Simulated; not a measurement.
Spin states of Si(Ph)(OMe)3, started from a rough parent molecule geometry. Each multiplicity (1, 3) was relaxed separately from this start (or a copy with other small noise):

```xyz
27

C     -1.0304     1.4582     2.4362
O     -1.3934     1.3972     1.0878
Si    -0.9073     0.2243     0.0479
O     -1.5205    -1.2499     0.4363
C     -2.8565    -1.5659     0.6043
O     -1.6238     0.8803    -1.2839
C     -1.5363     0.4054    -2.5904
C      0.9298    -0.0270    -0.1123
C      1.5744    -1.2578     0.1008
C      2.9264    -1.3955     0.0101
C      3.6823    -0.2799    -0.3122
C      3.1227     0.9640    -0.4828
C      1.7054     1.0603    -0.3815
H      0.0278     1.5291     2.6195
H     -1.5444     2.2995     2.8875
H     -1.3844     0.5260     2.9743
H     -3.2843    -0.9995     1.4374
H     -2.9057    -2.5963     0.8174
H     -3.4616    -1.3277    -0.2821
H     -1.9541    -0.5906    -2.6222
H     -2.1638     1.0094    -3.2523
H     -0.5028     0.4318    -2.9328
H      0.9487    -2.0811     0.3647
H      3.4398    -2.3545     0.1346
H      4.8098    -0.3214    -0.4306
H      3.6605     1.8560    -0.7285
H      1.2418     2.0055    -0.5473
```

Charge 0. Energies are electronic, without zero-point terms. Runs at multiplicity 5 are not shown (unconverged, doubtful or too high), so this orders the listed states alone. The multiplicity alone is fixed; the spatial state is the one that the search reached.

Q: What spin state does PBE0/def2-SVP (unrestricted) prefer here?

A: Singlet < triplet. The singlet lies lowest; the triplet follows 84.8 kcal/mol above it.

| state | ΔE (kcal/mol) | <S²> | point group | bonding | Hessian |
|---|---|---|---|---|---|
| singlet | 0.0 | 0.00 | C1 | same bonds, tetrahedral | not proven a minimum (small imaginary modes left: 10i cm⁻¹) |
| triplet | 84.8 | 2.06 | C1 | same bonds, tetrahedral | not proven a minimum (small imaginary modes left: 21i cm⁻¹) |

- singlet: distances Si3–O2 1.651 Å, Si3–O4 1.658 Å, Si3–O6 1.651 Å, Si3–C8 1.861 Å; angles at Si3 102, 105, 112, 112, 113, 113°.
- triplet: distances Si3–O2 1.654 Å, Si3–O4 1.659 Å, Si3–O6 1.654 Å, Si3–C8 1.842 Å; angles at Si3 102, 106, 112, 112, 113, 113°.
